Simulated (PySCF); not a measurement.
Ions at one geometry of NoF2

PySCF 2.14.0, RKS PBE0, No Stuttgart RSC 1997 with ECP60, F def2-SVP; non-relativistic Hamiltonian with scalar-relativistic core potentials where named; density fitting; no spin-orbit coupling; singlets restricted, open shells unrestricted. The geometry is relaxed for charge 0, singlet, vacuum:

```xyz
3

No    0.0000    0.0000   -0.2802
F     1.6998    0.0000    0.8663
F    -1.6998    0.0000    0.8663
```

Energies count from the relaxed state; an electron taken off or put on is at rest in vacuum. Charges and spins are Mulliken's.

| state | energy (eV) | spin squared | charge on No1 (e) | spin on No1 (e) | dipole about the centre of mass (D) |
| --- | --- | --- | --- | --- | --- |
| charge 0, singlet, vacuum | 0.00 | 0.00 | 1.02 | 0.00 | 6.38 |
| charge -1, doublet, vacuum | -0.63 | 0.75 | 0.06 | 1.00 | 6.54 |

Q: What does the state charge +1, doublet, vacuum give?

A: energy (eV) 9.82, spin squared 0.75, charge on No1 (e) 1.71, spin on No1 (e) 0.73, dipole about the centre of mass (D) 5.64.

With an electron taken off (doublet) the charges change, summed by element, by No +0.69 e, F +0.31 e. The vertical ionisation energy is 9.82 eV, against −ε(HOMO) = 6.48 eV of the relaxed state. The level lies 3.3 eV too high, as is usual for semilocal functionals and global hybrids, which keep a self-interaction error.

With an electron put on (doublet) the charges change, summed by element, by No -0.96 e, F -0.04 e. The vertical electron affinity is 0.63 eV, against −ε(LUMO) = 1.85 eV of the relaxed state. The basis has no diffuse functions, which an added electron needs. The added electron's level lies above zero.

Open shells may have lower solutions than those found.

No other spin state of this charge was computed.

Time and hardware: 4 timed runs behind this (inputs of 3 atoms) took 3.7 to 29 s of wall time each, on 2 threads of Arm Neoverse V2. The hosts were shared with other jobs, which can slow a run.
